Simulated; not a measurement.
This geometry of CH$_{4}$BClS (8 atoms, charge 0, multiplicity 1) is a first-order saddle point.

Method: RKS BLYP-D4/def2-SVP.

```xyz
8
Properties=species:S:1:pos:R:3
S 0.027 0.737 -1.657
C -0.462 0.049 0.014
B 0.803 -0.626 0.657
Cl 0.781 -2.325 1.143
H -0.816 1.810 -1.647
H -1.349 -0.606 -0.077
H -0.718 0.916 0.663
H 1.825 -0.011 0.848
```

**Question.** Which two structures does it join? (They come from a converged band through this point; their orientation in space is the band's.)

**Answer.** No bond is made or broken. The dihedral H5–S1–C2–H6 goes from 59 to 164°.

Initial state:

```xyz
8
Properties=species:S:1:pos:R:3
S 0.141 1.105 -1.483
C -0.387 0.077 -0.031
B 0.837 -0.663 0.615
Cl 0.593 -2.182 1.486
H -1.071 1.689 -1.716
H -1.213 -0.613 -0.296
H -0.770 0.749 0.775
H 1.962 -0.220 0.593
```

Final state:

```xyz
8
Properties=species:S:1:pos:R:3
S -0.348 0.358 -1.595
C -0.728 0.085 0.235
B 0.711 -0.460 0.508
Cl 1.033 -2.209 0.564
H 0.373 1.504 -1.429
H -1.549 -0.655 0.260
H -1.045 1.035 0.700
H 1.645 0.285 0.701
```

**Question.** How far does it lie above each of them?

**Answer.** 1.6 kJ/mol above the first and 19.2 kJ/mol above the second. This is the barrier of this one path; another mechanism may lie lower.

Run time: 2.2 min on 1 CPU thread of a shared host.
